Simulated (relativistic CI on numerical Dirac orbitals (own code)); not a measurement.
Calculated at this level of theory: Dirac-Coulomb-Breit CI, KLI orbitals optimised for each configuration, model QED, unscaled Slater integrals (own radial code, finite nucleus).

The strongest absorption lines from the ground level of an ion, among the configurations computed and to levels below about 2770 eV (vacuum wavelength in nm, gf): 0.85029 (1.6), 0.85100 (4.2), 0.85398 (4.2), 0.87648 (0.14), 0.91408 (1.8), 0.91508 (0.48), 0.93516 (0.59), 2.3849 (1.3).

Q: Which ion is it?
A. Hs LXXVI
B. Mc LXXXV
C. Md LXIX
D. Mc LXXXIII

A: D. Mc LXXXIII has 33 electrons and the ground level 4s²4p³ ²P°3/2; the strongest line goes to 4s²4p²4d ²D5/2. The pattern of lines fixes the number of electrons, and along that sequence the line energies rise steadily with the charge (about as its square where n changes within one kind of shell, about linearly where n is kept but much faster in heavy ions where fine structure, which grows about as Z⁴, sets the gap, and irregularly where shells cross), which fixes Z. Configurations outside the model, such as inner-shell arrays, can give stronger lines. At this charge energies of transitions that change n are usually good to better than 1 %, and those within a shell (Δn = 0) to a few per cent.

LS names give the leading component of a level, which can be under half, so a name can repeat, a term be missing and a line seem to break the LS rules.

Timing: the calculation behind this needed 1.4 s (wall time) on one thread (processor not recorded).
